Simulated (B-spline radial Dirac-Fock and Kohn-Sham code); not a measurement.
# Binding energies of B⁺

System: B⁺, configuration [He] 2s2, inside a Watson sphere of charge -1 and radius 2.4 Å (a model of the Madelung potential; inside it an electron's potential energy is raised by 6.0 eV); nuclear rms radius 2.406 fm (A = 11).

The run's input, task.json:

```json
{"items": [{
  "Z": 5,
  "q": 1,
  "cfg": [[1, 0, 2], [2, 0, 2]],
  "A": 11,
  "rrms": 2.406,
  "watson": [-1, 2.4],
  "do": ["binding"]
}]}
```

Run with: `python xray_run.py task.json out`

These are calculated numbers from a radial B-spline solver; the model is multi-electron Dirac-Fock with separately optimised hole states, Breit and Lamb-shift corrections added in first order. Correlation and solid-state effects are left out. Energies are counted from the vacuum level.

All terms are in eV, carry their sign (relaxation lowers the binding energy) and add up to the binding energy; ⟨r⟩ is the mean radius of the orbital in the initial state.

```csv
subshell,−ε (Koopmans),relaxation,Breit,QED,binding energy,⟨r⟩ (bohr)
K,216.8,-5.12,-0.04,-0.01,211.7,0.325
L1,17.79,-0.34,0.00,0.00,17.45,1.799
```
